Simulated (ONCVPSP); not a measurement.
## Debugging a pseudopotential input (U (Z = 92), ONCVPSP 4.0.1)

Command:

```bash
oncvpsp.x < U.dat > U.out
```

Input:

```
# ATOM AND REFERENCE CONFIGURATION
# atsym  z   nc   nv     iexc    psfile
  U 92.00   13    5        3      upf
#
#   n    l    f
    1    0    2.00
    2    0    2.00
    2    1    6.00
    3    0    2.00
    3    1    6.00
    3    2   10.00
    4    0    2.00
    4    1    6.00
    4    2   10.00
    4    3   14.00
    5    0    2.00
    5    1    6.00
    5    2   10.00
    5    3    3.00
    6    0    2.00
    6    1    6.00
    6    2    1.00
    7    0    2.00
#
# PSEUDOPOTENTIAL AND OPTIMIZATION
# lmax
    3
#
#   l,   rc,      ep,       ncon, nbas, qcut
    0    2.15    0.00    4    7    5.60
    1    2.95    0.00    4    8    4.90
    2    4.00    0.00    5    9    3.70
    3    1.95    0.00    3    8   10.00
#
# LOCAL POTENTIAL
# lloc, lpopt,  rc(5),   dvloc0
    4    7    1.95    0.00
#
# VANDERBILT-KLEINMAN-BYLANDER PROJECTORs
# l, nproj, debl
    0    2    1.30
    1    2    2.90
    2    2    2.20
    3    2    2.00
#
# MODEL CORE CHARGE
# icmod, fcfact, rcfact
    0    0.00    0.00
#
# LOG DERIVATIVE ANALYSIS
# epsh1, epsh2, depsh
   -3.00    5.00    0.02
#
# OUTPUT GRID
# rlmax, drl
    6.00    0.01
#
# TEST CONFIGURATIONS
# ncnf
    4
# nvcnf
#   n    l    f
    5
    5    3    3.00
    6    0    2.00
    6    1    6.00
    6    2    1.00
    7    0    1.00
#
    5
    5    3    3.00
    6    0    2.00
    6    1    6.00
    6    2    1.00
    7    0    0.00
#
    5
    5    3    3.00
    6    0    2.00
    6    1    6.00
    6    2    0.00
    7    0    0.00
#
    6
    5    3    3.00
    6    0    2.00
    6    1    6.00
    6    2    1.00
    7    0    1.00
    7    1    1.00
#
```

This is an input that runs to its end, with one change: lpopt set to 7. The unchanged file is no sound one. Note: no bound ghost flagged; GHOST(+) flagged for s at 63.8 eV.

How does the run end?

The program refuses the input: "test_data: must have 1 <= lpopt <= 5".

```
ONCVPSP  (Optimized Norm-Conservinng Vanderbilt PSeudopotential)
scalar-relativistic version 4.0.1

test_data: must have 1 <= lpopt <= 5
ERROR: test_data found   1 ERROR; stopping
```
